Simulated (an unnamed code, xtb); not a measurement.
One start relaxed at several levels (xtb for GFN2-xTB, else the unnamed code in def2-TZVP; the unnamed code runs restricted): Si(Me)3(OH) (intended: SMILES C[Si](C)(C)O), positions of C3 and O5 exchanged.

```xyz
15

C     -1.5710    -0.8022    -0.4143
Si    -0.0041     0.0229     0.2994
C     -0.1491     0.2309     1.9216
C      0.2740     1.6958    -0.5748
O      1.5103    -1.1082     0.1330
H     -1.4672    -1.0100    -1.4736
H     -2.4487    -0.1724    -0.2918
H     -1.7744    -1.7450     0.0851
H      2.3939    -0.6440     0.5599
H      1.7238    -1.3341    -0.9071
H      1.3522    -2.0489     0.6504
H      0.4370     1.5676    -1.6399
H     -0.5788     2.3580    -0.4566
H      1.1435     2.2078    -0.1712
H     -0.8412     0.7819     2.2799
```
Charge 0, spin multiplicity 1.

Bonds are judged by distance (1.2 times the sum of covalent radii, 1.32 for bridging hydrogen, 1.5 where pieces are held stiffly; atoms across a flat four-ring of two O, N, S or halogen bridges, and doubly bridged s-block atoms, are not joined).

```
level                  first stationary point  lowering from it (kcal/mol)                                                       final structure  point group  C–Si bonds (Å)   C–H bonds (Å)   O–H bonds (Å)  lowest mode (cm⁻¹)  rough cost (core-s, shared machine)
--------  -----------------------------------  ---------------------------  --------------------------------------------------------------------  -----------  --------------  --------------  --------------  ------------------  -----------------------------------
GFN2-xTB  minimum of the loosely bound pieces                          0.0  complex of C3H8Si + H2O (closest contact Si···O 2.7 Å), C=[Si](C)C.O           Cs  1.758 to 1.893  1.077 to 1.088           0.959                  53                                    -
PBE       minimum of the loosely bound pieces                          0.0   complex of C3H8Si + H2O (closest contact C···H 2.4 Å), C=[Si](C)C.O           C1  1.719 to 1.871  1.092 to 1.100  0.972 to 0.987                  39                                  800
PBE0      minimum of the loosely bound pieces                          0.0   complex of C3H8Si + H2O (closest contact C···H 2.4 Å), C=[Si](C)C.O           C1  1.705 to 1.859  1.085 to 1.093  0.960 to 0.972                  32                                 1000
```

Distances between the pieces and their soft modes are only loosely converged.
GFN2-xTB: Another start of this set ends 73.1 kcal/mol lower at this level (the intended structure, SMILES C[Si](C)(C)O; Cs).
PBE: Another start of this set ends 66.8 kcal/mol lower at this level (the intended structure, SMILES C[Si](C)(C)O; Cs).
PBE0: Another start of this set ends 72.0 kcal/mol lower at this level (the intended structure, SMILES C[Si](C)(C)O; Cs).
